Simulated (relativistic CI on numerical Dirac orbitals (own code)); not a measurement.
## Sensitivity of the levels of Pa VII to α and to the nuclear radius

Computed by Dirac-Coulomb-Breit CI, separate exchange-only KLI orbitals for each configuration, derivatives by finite differences, unscaled Slater integrals, QED left out (own radial code, finite nucleus).

Configuration list (outside the closed core [Xe] 4f14 5d10): 6s2.6p5, 6s.6p6, 6s2.6p4.6d, 6s2.6p4.5f, 6s2.6p4.6f, 6s.6p5.6d. Double excitations out of closed p, d and f shells are left out; levels of such configurations are missing from the list, as are those of other unlisted configurations, and high levels can miss mixing partners.

With x = (α/α₀)² − 1 an excitation energy changes as ω = ω₀ + qx; K = 2q/ω₀ is the relative enhancement. Terms are leading LS components, so labels can repeat. The field-shift factor is F = δν/δ⟨r²⟩ for the transition from the lowest level.

Lowest level 6s2.6p5 2P°_3/2.

```
              Level  ω₀ (cm⁻¹)  q (cm⁻¹)  F (GHz/fm²)
    6s2.6p5 2P°_1/2    79643.0    113300        -54.8
 6s2.6p4.5f 4F°_5/2   110320.7     49300        -17.4
 6s2.6p4.5f 4F°_7/2   112251.3     51780        -17.3
 6s2.6p4.5f 2D°_3/2   113825.6     49250          -17
 6s2.6p4.5f 4F°_9/2   116573.4     53490          -16
 6s2.6p4.5f 2G°_9/2   121302.1     49600        -14.4
 6s2.6p4.5f 4D°_1/2   122000.3     53030        -18.1
6s2.6p4.5f 4G°_11/2   122480.8     51370        -12.5
 6s2.6p4.5f 2D°_3/2   129228.9     53050        -14.2
 6s2.6p4.5f 2F°_5/2   129838.0     53520        -15.7
 6s2.6p4.5f 2F°_7/2   134716.6     54890        -15.2
 6s2.6p4.5f 2F°_5/2   143628.2     55100        -16.3
 6s2.6p4.5f 2F°_7/2   145853.4     57340          -15
 6s2.6p4.5f 4F°_3/2   184808.8    162100        -71.4
 6s2.6p4.5f 4F°_5/2   193890.9    164400        -70.7
  6s2.6p4.6d 4D_3/2   194151.2      1501         26.6
  6s2.6p4.6d 4D_5/2   195394.9      4168         26.3
 6s2.6p4.5f 4G°_9/2   195883.9    166600        -68.5
  6s2.6p4.6d 4P_1/2   196747.1      9537        -4.28
 6s2.6p4.5f 4G°_7/2   199573.5    165000        -71.1
  6s2.6p4.6d 4D_7/2   199849.9      6848         27.6
 6s2.6p4.5f 2H°_9/2   201534.5    163400        -70.1
  6s2.6p4.6d 2P_1/2   205082.9     40630        -91.2
```

At this charge configurations can still be misplaced by up to about 7 % of their energy. Levels and lines within the n = 5 or 6 shells can be off by up to 10 % or somewhat more, and those that change n by about 2 %, since core polarisation is missing. Levels that differ in their count of f electrons can be misplaced by several ten thousand cm⁻¹, since the correlation energy of f electrons is missing or only estimated; rates across such gaps can be off by orders of magnitude.

(1) Which transition from the lowest level has the largest |K|?

Answers

(1) 6s2.6p5 2P°_1/2 at 79643.0 cm⁻¹, K = 2.85.
